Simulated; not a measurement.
Computed with an electronic-structure code on PBE0-D4/def2-TZVP structures; ΔE is electronic, products minus reactants. CCSD(T)/CBS is the MP2 limit (def2-TZVPP, def2-QZVPP) plus CCSD(T) − MP2 in def2-TZVPP, frozen cores. Functionals use def2-TZVPP. B3LYP here is the variant with VWN-RPA as its local correlation; programs differ in this. For Ga outer-core shells are correlated without core-valence functions, which leaves a few kJ/mol of doubt a bond. Scalar relativity is left out up to krypton. Each species was taken in one conformer, which may not be the lowest.

Consider the ligand exchange at the Si–C bond: `[SiH3][CH2][GaH][SH]` + `N[SiH](O)S` → `N[SiH](O)S[SiH3]` + `[CH3][GaH][SH]`.

`[SiH3][CH2][GaH][SH]`:

Z-matrix (Å, degrees):
```
Si
C 1 1.868
H 1 1.488 2 109.9
H 1 1.489 2 112.0 3 120.4
H 1 1.489 2 110.5 3 -119.0
Ga 2 1.963 1 113.1 3 63.3
H 2 1.095 1 108.4 3 -56.5
H 2 1.093 1 110.0 3 -174.4
S 6 2.205 2 118.1 1 -66.5
H 6 1.561 2 126.5 1 112.7
H 9 1.343 6 94.8 2 1.3
```

`N[SiH](O)S`:

Z-matrix (Å, degrees):
```
Si
O 1 1.644
S 1 2.137 2 105.1
N 1 1.696 2 112.5 3 -119.7
H 1 1.483 2 110.7 3 120.7
H 2 0.959 1 117.6 3 -57.1
H 3 1.344 1 94.0 2 174.4
H 4 1.007 1 120.6 2 -81.2
H 4 1.007 1 120.9 2 68.7
```

`N[SiH](O)S[SiH3]`:

Cartesian coordinates in Å:
```
N 1.596 -1.146 -1.528
Si 0.648 -0.609 -0.221
O -0.907 -1.137 -0.313
S 0.464 1.512 -0.173
Si -1.235 1.651 1.121
H 1.426 -0.830 -2.470
H 2.563 -1.382 -1.381
H 1.322 -1.116 1.000
H -1.035 -2.087 -0.334
H -1.115 0.687 2.244
H -2.506 1.421 0.396
H -1.221 3.036 1.658
```

`[CH3][GaH][SH]`:

```xyz
8

C    -0.494    1.023    0.256
Ga    0.889   -0.269   -0.256
S     0.388   -2.414   -0.406
H    -0.171    1.589    1.133
H    -1.444    0.537    0.480
H    -0.649    1.740   -0.555
H     2.382    0.054   -0.591
H    -0.901   -2.259   -0.061
```

Task: Is it downhill or uphill in electronic energy at CCSD(T)/CBS, and by how much? (An estimate is asked.)

Result: The calculation gave: Downhill: ΔE = -54.3 kJ/mol.

Task: What do these levels give: PBE0-D4, B3LYP-D4, ωB97M-V, PBE, HF/def2-TZVPP, MP2/def2-TZVPP, SCS-MP2/def2-TZVPP, CCSD/def2-TZVPP, HF/def2-QZVPP, SCS-MP2/def2-QZVPP, MP2/CBS(def2), CCSD/CBS(def2)? (Best estimate.)

Result: The calculation gave: PBE0-D4 -57.2, B3LYP-D4 -56.3, ωB97M-V -55.9, PBE -56.7, HF/def2-TZVPP -56.4, MP2/def2-TZVPP -55.9, SCS-MP2/def2-TZVPP -54.5, CCSD/def2-TZVPP -51.8, HF/def2-QZVPP -56.4, SCS-MP2/def2-QZVPP -55.9, MP2/CBS(def2) -58.0, CCSD/CBS(def2) -53.9 kJ/mol.

Largest T1 diagnostic among the species: 0.013.

Wall times of runs on species here (8 to 12 atoms): PBE0-D4/def2-TZVPP single point (4 runs), 3.6 to 4.2 s each; B3LYP-D4/def2-TZVPP single point (4 runs), 4.7 to 6.5 s each; wB97M-V/def2-TZVPP single point (4 runs), 12 to 18 s each; MP2/def2-QZVPP single point (4 runs), 23 to 28 s each; CCSD(T)/def2-TZVPP single point (4 runs), 52 s to 3.7 min each; PBE0-D4/def2-TZVP vibrational analysis (3 runs), 2 to 2.8 min each. They ran on 2 to 4 threads of Arm Neoverse V1 or Arm Neoverse V2 (where recorded). Some hosts were shared with other jobs. The program was a development build.
